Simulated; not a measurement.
Results of a calculation; reference values are marked as such.
The mendelevium ion Md86+, 15 electrons, occupied as [Ne] 3s2 3p3. Level of theory: non-relativistic Kohn-Sham, PBE, spin-polarised, spherical densities, point nucleus; open shells are filled with parallel spins first (spin-orbit coupling, left out, can overturn this in heavy ions); relativity is left out, which matters for an element this heavy (a radial shooting solver on a logarithmic mesh with Libxc functionals).

Unscreened Slater integrals over Kohn-Sham orbitals (eV). They are taken over the spin-up orbitals.

\begin{tabular}{lr}
integral & value \\ \hline
F0(3p,3p) & 181.77 \\
F2(3p,3p) & 91.364 \\
F0(3p,3s) & 175.34 \\
G1(3p,3s) & 110.12 \\
F0(3p,2p) & 238.66 \\
F2(3p,2p) & 63.697 \\
G0(3p,2p) & 24.710 \\
G2(3p,2p) & 27.839 \\
F0(3p,2s) & 229.53 \\
G1(3p,2s) & 20.553 \\
F0(3s,3s) & 170.24 \\
F0(3s,2p) & 222.74 \\
G1(3s,2p) & 23.733 \\
F0(3s,2s) & 216.52 \\
G0(3s,2s) & 18.787 \\
F0(2p,2p) & 476.43 \\
F2(2p,2p) & 229.31 \\
F0(2p,2s) & 427.85 \\
G1(2p,2s) & 235.85 \\
F0(2s,2s) & 398.18 \\
\end{tabular}

Derived for the open shells (J is the average intra-shell exchange parameter used in DFT+U). 3p: J = F2/5 = 18.27 eV.

Time and hardware: the run behind this took 0.09 s (wall time) on one thread (processor not recorded).
